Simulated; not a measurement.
Species: Ge29H27(F)9 nanodot, groups spread as far apart as possible (charge 0, multiplicity 1).

Level of theory: PBE-D3(BJ)/def2-SVP. No frequencies were computed at this level.

Input:
```yaml
crystal:
  periodic: [false, false, false]
  atoms:
    - { symbol: Ge, position_ang: [0.0059, 0.002, 0.002] }
    - { symbol: Ge, position_ang: [-1.4091, -1.413, 1.417] }
    - { symbol: Ge, position_ang: [-1.4091, 1.417, -1.413] }
    - { symbol: Ge, position_ang: [1.4209, -1.413, -1.413] }
    - { symbol: Ge, position_ang: [1.4209, 1.417, 1.417] }
    - { symbol: Ge, position_ang: [-2.8241, -2.828, 0.002] }
    - { symbol: Ge, position_ang: [-2.8241, 0.002, -2.828] }
    - { symbol: Ge, position_ang: [-2.8241, 0.002, 2.832] }
    - { symbol: Ge, position_ang: [-2.8241, 2.832, 0.002] }
    - { symbol: Ge, position_ang: [0.0059, -2.828, -2.828] }
    - { symbol: Ge, position_ang: [0.0059, -2.828, 2.832] }
    - { symbol: Ge, position_ang: [0.0059, 2.832, -2.828] }
    - { symbol: Ge, position_ang: [0.0059, 2.832, 2.832] }
    - { symbol: Ge, position_ang: [2.8359, -2.828, 0.002] }
    - { symbol: Ge, position_ang: [2.8359, 0.002, -2.828] }
    - { symbol: Ge, position_ang: [2.8359, 0.002, 2.832] }
    - { symbol: Ge, position_ang: [2.8359, 2.832, 0.002] }
    - { symbol: Ge, position_ang: [-4.2391, -1.413, -1.413] }
    - { symbol: Ge, position_ang: [-4.2391, 1.417, 1.417] }
    - { symbol: Ge, position_ang: [-1.4091, -4.243, -1.413] }
    - { symbol: Ge, position_ang: [-1.4091, -1.413, -4.243] }
    - { symbol: Ge, position_ang: [-1.4091, 1.417, 4.247] }
    - { symbol: Ge, position_ang: [-1.4091, 4.247, 1.417] }
    - { symbol: Ge, position_ang: [1.4209, -4.243, 1.417] }
    - { symbol: Ge, position_ang: [1.4209, -1.413, 4.247] }
    - { symbol: Ge, position_ang: [1.4209, 1.417, -4.243] }
    - { symbol: Ge, position_ang: [1.4209, 4.247, -1.413] }
    - { symbol: Ge, position_ang: [4.2509, -1.413, 1.417] }
    - { symbol: Ge, position_ang: [4.2509, 1.417, -1.413] }
    - { symbol: H, position_ang: [0.9008, 3.7268, 3.7268] }
    - { symbol: H, position_ang: [3.7308, -0.8929, -3.7229] }
    - { symbol: H, position_ang: [3.7308, 0.8968, 3.7268] }
    - { symbol: H, position_ang: [-5.134, -2.3079, -2.3079] }
    - { symbol: H, position_ang: [-5.134, -0.5182, -0.5182] }
    - { symbol: H, position_ang: [-5.134, 0.5221, 0.5221] }
    - { symbol: H, position_ang: [-5.134, 2.3118, 2.3118] }
    - { symbol: H, position_ang: [-2.304, -5.1379, -2.3079] }
    - { symbol: H, position_ang: [-0.5142, -5.1379, -0.5182] }
    - { symbol: H, position_ang: [-2.304, -2.3079, -5.1379] }
    - { symbol: H, position_ang: [-0.5142, -0.5182, -5.1379] }
    - { symbol: H, position_ang: [-2.304, 2.3118, 5.1418] }
    - { symbol: H, position_ang: [-0.5142, 0.5221, 5.1418] }
    - { symbol: H, position_ang: [-2.304, 5.1418, 2.3118] }
    - { symbol: H, position_ang: [-0.5142, 5.1418, 0.5221] }
    - { symbol: H, position_ang: [0.526, -5.1379, 0.5221] }
    - { symbol: H, position_ang: [2.3158, -5.1379, 2.3118] }
    - { symbol: H, position_ang: [0.526, -0.5182, 5.1418] }
    - { symbol: H, position_ang: [2.3158, -2.3079, 5.1418] }
    - { symbol: H, position_ang: [0.526, 0.5221, -5.1379] }
    - { symbol: H, position_ang: [2.3158, 2.3118, -5.1379] }
    - { symbol: H, position_ang: [0.526, 5.1418, -0.5182] }
    - { symbol: H, position_ang: [2.3158, 5.1418, -2.3079] }
    - { symbol: H, position_ang: [5.1458, -2.3079, 2.3118] }
    - { symbol: H, position_ang: [5.1458, -0.5182, 0.5221] }
    - { symbol: H, position_ang: [5.1458, 0.5221, -0.5182] }
    - { symbol: H, position_ang: [5.1458, 2.3118, -2.3079] }
    - { symbol: F, position_ang: [-3.846, -3.85, 1.0239] }
    - { symbol: F, position_ang: [3.8578, 3.8539, 1.0239] }
    - { symbol: F, position_ang: [-3.846, 3.8539, -1.02] }
    - { symbol: F, position_ang: [3.8578, -3.85, -1.02] }
    - { symbol: F, position_ang: [-3.846, 1.0239, -3.85] }
    - { symbol: F, position_ang: [-3.846, -1.02, 3.8539] }
    - { symbol: F, position_ang: [1.0278, -3.85, -3.85] }
    - { symbol: F, position_ang: [-1.016, -3.85, 3.8539] }
    - { symbol: F, position_ang: [-1.016, 3.8539, -3.85] }
basis:
  gaussian: { orbitals: def2-svp }
hamiltonian:
  xc: pbe
  dispersion: d3bj
relax:
  max_steps: 150
  f_tol: 0.02
scf:
  lower_state_search: "off"
```

Output:

```
Functional definition: PBE
these checks for a lower state are left out or cut short: stability, starts, cluster_reference, orbital_swaps, neighbouring_geometries, increment
13077 factors; their error is unknown
mean field evaluation 1: about -1663426.4653 eV, gradient 1.4e2 eV
mean field evaluation 2: about -1663086.2702 eV, gradient 4.8e2 eV
mean field evaluation 4: about -1663440.2144 eV, gradient 6.4e1 eV
mean field evaluation 8: about -1663452.2488 eV, gradient 1.1e0 eV
mean field evaluation 16: about -1663451.2041 eV, gradient 4.1e-2 eV
mean field -1663451.20412365 eV, -61130.7042238214 hartree, gradient 8.3e-7 eV, S^2 0.000000; 0 other end points of the search recorded, 0 dependent functions left out
reference -1663451.20423242 eV, -61130.7042278185 hartree; 518, 518 occupied and 671, 671 virtual orbitals, 13077 factors
relax step   1: F+E_penalty+E_count = -1663456.27139201 eV  Δ(F+E_penalty+E_count) = +0.000e0 eV  max|allowed force component| = 4.675e-1 eV/Å  Δτ_max = 0.0000 Å  (26 SCF iters, accepted)
these checks for a lower state are left out or cut short: stability, starts, cluster_reference, orbital_swaps, neighbouring_geometries, increment
13077 factors; their error is unknown
mean field evaluation 32: about -1663453.1164 eV, gradient 2.5e-2 eV
mean field -1663452.05984746 eV, -61130.7356710912 hartree, gradient 2.3e-6 eV, S^2 0.000000; 0 other end points of the search recorded, 0 dependent functions left out
reference -1663452.05995670 eV, -61130.7356751059 hartree; 518, 518 occupied and 671, 671 virtual orbitals, 13077 factors
relax step   2: F+E_penalty+E_count = -1663457.00434412 eV  Δ(F+E_penalty+E_count) = -7.330e-1 eV  max|allowed force component| = 2.883e-1 eV/Å  Δτ_max = 0.1946 Å  (27 SCF iters, accepted)
these checks for a lower state are left out or cut short: stability, starts, cluster_reference, orbital_swaps, neighbouring_geometries, increment
13077 factors; their error is unknown
mean field -1663452.29231842 eV, -61130.7442142416 hartree, gradient 2.7e-6 eV, S^2 0.000000; 0 other end points of the search recorded, 0 dependent functions left out
reference -1663452.29242852 eV, -61130.7442182875 hartree; 518, 518 occupied and 671, 671 virtual orbitals, 13077 factors
relax step   3: F+E_penalty+E_count = -1663457.22489330 eV  Δ(F+E_penalty+E_count) = -2.205e-1 eV  max|allowed force component| = 1.278e-1 eV/Å  Δτ_max = 0.0960 Å  (23 SCF iters, accepted)
these checks for a lower state are left out or cut short: stability, starts, cluster_reference, orbital_swaps, neighbouring_geometries, increment
13077 factors; their error is unknown
mean field -1663452.39166576 eV, -61130.7478651890 hartree, gradient 2.4e-6 eV, S^2 0.000000; 0 other end points of the search recorded, 0 dependent functions left out
reference -1663452.39177622 eV, -61130.7478692483 hartree; 518, 518 occupied and 671, 671 virtual orbitals, 13077 factors
relax step   4: F+E_penalty+E_count = -1663457.30921910 eV  Δ(F+E_penalty+E_count) = -8.433e-2 eV  max|allowed force component| = 1.060e-1 eV/Å  Δτ_max = 0.0613 Å  (22 SCF iters, accepted)
these checks for a lower state are left out or cut short: stability, starts, cluster_reference, orbital_swaps, neighbouring_geometries, increment
13077 factors; their error is unknown
mean field -1663452.47587035 eV, -61130.7509596503 hartree, gradient 2.5e-6 eV, S^2 0.000000; 0 other end points of the search recorded, 0 dependent functions left out
reference -1663452.47598106 eV, -61130.7509637191 hartree; 518, 518 occupied and 671, 671 virtual orbitals, 13077 factors
relax step   5: F+E_penalty+E_count = -1663457.38656233 eV  Δ(F+E_penalty+E_count) = -7.734e-2 eV  max|allowed force component| = 1.530e-1 eV/Å  Δτ_max = 0.1412 Å  (22 SCF iters, accepted)
these checks for a lower state are left out or cut short: stability, starts, cluster_reference, orbital_swaps, neighbouring_geometries, increment
13077 factors; their error is unknown
mean field evaluation 64: about -1663452.4831 eV, gradient 2.5e-6 eV
mean field -1663452.48314986 eV, -61130.7512271676 hartree, gradient 3.0e-6 eV, S^2 0.000000; 0 other end points of the search recorded, 0 dependent functions left out
reference -1663452.48326038 eV, -61130.7512312289 hartree; 518, 518 occupied and 671, 671 virtual orbitals, 13077 factors
relax step   6: F+E_penalty+E_count = -1663457.40055065 eV  Δ(F+E_penalty+E_count) = -1.399e-2 eV  max|allowed force component| = 4.923e-2 eV/Å  Δτ_max = 0.1212 Å  (22 SCF iters, accepted)
these checks for a lower state are left out or cut short: stability, starts, cluster_reference, orbital_swaps, neighbouring_geometries, increment
13077 factors; their error is unknown
mean field -1663452.48768639 eV, -61130.7513938820 hartree, gradient 2.5e-6 eV, S^2 0.000000; 0 other end points of the search recorded, 0 dependent functions left out
reference -1663452.48779716 eV, -61130.7513979525 hartree; 518, 518 occupied and 671, 671 virtual orbitals, 13077 factors
relax step   7: F+E_penalty+E_count = -1663457.40761600 eV  Δ(F+E_penalty+E_count) = -7.065e-3 eV  max|allowed force component| = 1.047e-2 eV/Å  Δτ_max = 0.0592 Å  (22 SCF iters, accepted)
these checks for a lower state are left out or cut short: stability, starts, cluster_reference, orbital_swaps, neighbouring_geometries, increment
13077 factors; their error is unknown
mean field -1663452.48889447 eV, -61130.7514382781 hartree, gradient 2.3e-6 eV, S^2 0.000000; 0 other end points of the search recorded, 0 dependent functions left out
reference -1663452.48900530 eV, -61130.7514423508 hartree; 518, 518 occupied and 671, 671 virtual orbitals, 13077 factors
relax step   8: F+E_penalty+E_count = -1663457.40821296 eV  Δ(F+E_penalty+E_count) = -5.970e-4 eV  max|allowed force component| = 1.355e-2 eV/Å  Δτ_max = 0.0289 Å  (22 SCF iters, accepted)
Total energy: -1663457.40832379 eV, -61130.9322239709 hartree
Atom 0 at    -0.022920    -0.010831    -0.008040 Å, force    -0.001953     0.000099    -0.000785 eV/Å
Atom 1 at    -1.440219    -1.435762     1.440799 Å, force    -0.003655    -0.006032     0.003830 eV/Å
Atom 2 at    -1.439740     1.435579    -1.436403 Å, force    -0.004685     0.003527    -0.003378 eV/Å
Atom 3 at     1.430554    -1.410590    -1.434633 Å, force     0.001021    -0.002827    -0.000666 eV/Å
Atom 4 at     1.399699     1.403478     1.429968 Å, force    -0.000324    -0.000560     0.000464 eV/Å
Atom 5 at    -2.825276    -2.838704    -0.043269 Å, force     0.000618    -0.001856    -0.000111 eV/Å
Atom 6 at    -2.846806    -0.045096    -2.818238 Å, force     0.001051    -0.001187    -0.005481 eV/Å
Atom 7 at    -2.820576     0.065743     2.829285 Å, force    -0.000241    -0.002405    -0.000247 eV/Å
Atom 8 at    -2.812422     2.844141     0.052699 Å, force    -0.002014    -0.001699     0.001863 eV/Å
Atom 9 at    -0.044874    -2.810319    -2.828253 Å, force     0.000752    -0.000096    -0.003518 eV/Å
Atom 10 at     0.059221    -2.824140     2.823984 Å, force    -0.002713     0.000034    -0.000475 eV/Å
Atom 11 at     0.062284     2.803930    -2.836526 Å, force     0.000951    -0.001220     0.000732 eV/Å
Atom 12 at    -0.005164     2.848747     2.840312 Å, force     0.001581     0.003265     0.004265 eV/Å
Atom 13 at     2.830115    -2.790796     0.054837 Å, force     0.000735     0.003907    -0.002329 eV/Å
Atom 14 at     2.856215    -0.002028    -2.858026 Å, force     0.005327    -0.000705    -0.001919 eV/Å
Atom 15 at     2.824951    -0.004329     2.858292 Å, force     0.003732     0.000978     0.001031 eV/Å
Atom 16 at     2.809974     2.779052    -0.053408 Å, force     0.004846    -0.003897     0.001815 eV/Å
Atom 17 at    -4.309045    -1.531140    -1.509179 Å, force     0.002223     0.001991    -0.005640 eV/Å
Atom 18 at    -4.294899     1.537395     1.518983 Å, force    -0.004002    -0.006439     0.002514 eV/Å
Atom 19 at    -1.507882    -4.300740    -1.525859 Å, force     0.003100     0.003027    -0.004623 eV/Å
Atom 20 at    -1.527415    -1.503960    -4.296775 Å, force     0.005273     0.003186    -0.004921 eV/Å
Atom 21 at    -1.499838     1.541052     4.285430 Å, force    -0.001914    -0.003177     0.000890 eV/Å
Atom 22 at    -1.502310     4.297048     1.540474 Å, force    -0.004948     0.001674     0.003261 eV/Å
Atom 23 at     1.540167    -4.292864     1.514791 Å, force    -0.000051    -0.002635     0.000543 eV/Å
Atom 24 at     1.530900    -1.518107     4.295630 Å, force     0.005308    -0.000193    -0.003117 eV/Å
Atom 25 at     1.553675     1.502960    -4.295050 Å, force     0.001195     0.006506    -0.001645 eV/Å
Atom 26 at     1.525206     4.280737    -1.518537 Å, force    -0.004738     0.013551     0.003993 eV/Å
Atom 27 at     4.280776    -1.486919     1.551314 Å, force    -0.001809    -0.002429    -0.001555 eV/Å
Atom 28 at     4.289182     1.494771    -1.539759 Å, force    -0.003905     0.005793     0.001104 eV/Å
Atom 29 at     0.930573     3.726594     3.725547 Å, force    -0.000550    -0.000793    -0.000133 eV/Å
Atom 30 at     3.741601    -0.933768    -3.736703 Å, force     0.000148    -0.000085    -0.000459 eV/Å
Atom 31 at     3.697076     0.934779     3.745476 Å, force    -0.000198    -0.000647    -0.001491 eV/Å
Atom 32 at    -4.992120    -2.516284    -2.501307 Å, force     0.000345     0.003698     0.004760 eV/Å
Atom 33 at    -5.392555    -0.757269    -0.719877 Å, force    -0.001109    -0.001016     0.000021 eV/Å
Atom 34 at    -5.384152     0.759427     0.740062 Å, force     0.004186     0.003236     0.000667 eV/Å
Atom 35 at    -4.976780     2.524258     2.510008 Å, force     0.002285     0.000825     0.000000 eV/Å
Atom 36 at    -2.495189    -4.989856    -2.511453 Å, force     0.002943     0.000628     0.001523 eV/Å
Atom 37 at    -0.717687    -5.381007    -0.748129 Å, force    -0.002052    -0.000742     0.001828 eV/Å
Atom 38 at    -2.500533    -2.493190    -5.000304 Å, force    -0.001797    -0.000303     0.002951 eV/Å
Atom 39 at    -0.743315    -0.707414    -5.368970 Å, force    -0.004171    -0.003839     0.007955 eV/Å
Atom 40 at    -2.485487     2.528949     4.975825 Å, force     0.000142    -0.000866    -0.002198 eV/Å
Atom 41 at    -0.731858     0.752284     5.376112 Å, force     0.000484     0.003458    -0.002491 eV/Å
Atom 42 at    -2.496297     4.962205     2.538172 Å, force     0.006673    -0.001325    -0.007655 eV/Å
Atom 43 at    -0.740379     5.404167     0.769660 Å, force    -0.002618    -0.000808     0.002150 eV/Å
Atom 44 at     0.772380    -5.388474     0.735266 Å, force    -0.001009     0.001284     0.002190 eV/Å
Atom 45 at     2.532061    -4.964507     2.507842 Å, force     0.000753     0.001020    -0.001591 eV/Å
Atom 46 at     0.747596    -0.768458     5.402161 Å, force     0.000198    -0.000692     0.000622 eV/Å
Atom 47 at     2.532795    -2.506843     4.961560 Å, force    -0.004697     0.002738    -0.000729 eV/Å
Atom 48 at     0.782604     0.750766    -5.408356 Å, force     0.003314     0.001642     0.001525 eV/Å
Atom 49 at     2.549131     2.504929    -4.951571 Å, force    -0.007985    -0.005739     0.001406 eV/Å
Atom 50 at     0.743377     5.365857    -0.736501 Å, force     0.003904    -0.009180    -0.004730 eV/Å
Atom 51 at     2.519710     4.969091    -2.497220 Å, force     0.001852    -0.002929    -0.001495 eV/Å
Atom 52 at     4.957417    -2.484606     2.536765 Å, force    -0.001380     0.001845    -0.000243 eV/Å
Atom 53 at     5.381264    -0.714221     0.781435 Å, force    -0.001836    -0.001344     0.001413 eV/Å
Atom 54 at     5.394536     0.736621    -0.762681 Å, force    -0.000602    -0.000181    -0.001967 eV/Å
Atom 55 at     4.958163     2.501013    -2.522179 Å, force    -0.001382    -0.002383     0.004626 eV/Å
Atom 56 at    -3.847668    -3.888080     0.965535 Å, force     0.000450     0.002484     0.000450 eV/Å
Atom 57 at     3.811337     3.772190     1.040845 Å, force    -0.001865    -0.002881    -0.001020 eV/Å
Atom 58 at    -3.832285     3.871951    -0.980805 Å, force     0.001807     0.000115    -0.000886 eV/Å
Atom 59 at     3.871551    -3.770999    -1.008262 Å, force    -0.002179     0.001197     0.001739 eV/Å
Atom 60 at    -3.883170     0.972982    -3.844807 Å, force     0.000043     0.000390     0.003893 eV/Å
Atom 61 at    -3.846639    -0.963614     3.855777 Å, force     0.003986     0.001048    -0.002779 eV/Å
Atom 62 at     0.998023    -3.805085    -3.875907 Å, force    -0.000668     0.000271     0.005105 eV/Å
Atom 63 at    -0.975931    -3.860454     3.833803 Å, force     0.000886     0.001495    -0.000942 eV/Å
Atom 64 at    -0.970181     3.828859    -3.860560 Å, force     0.000939    -0.001807     0.000092 eV/Å
Dipole moment:     0.745058     0.293816     0.297191 e Å
Checks for a lower state left out: stability, starts, cluster_reference, orbital_swaps, neighbouring_geometries, increment
```

Cost: about 50 core-minutes (a rough figure).
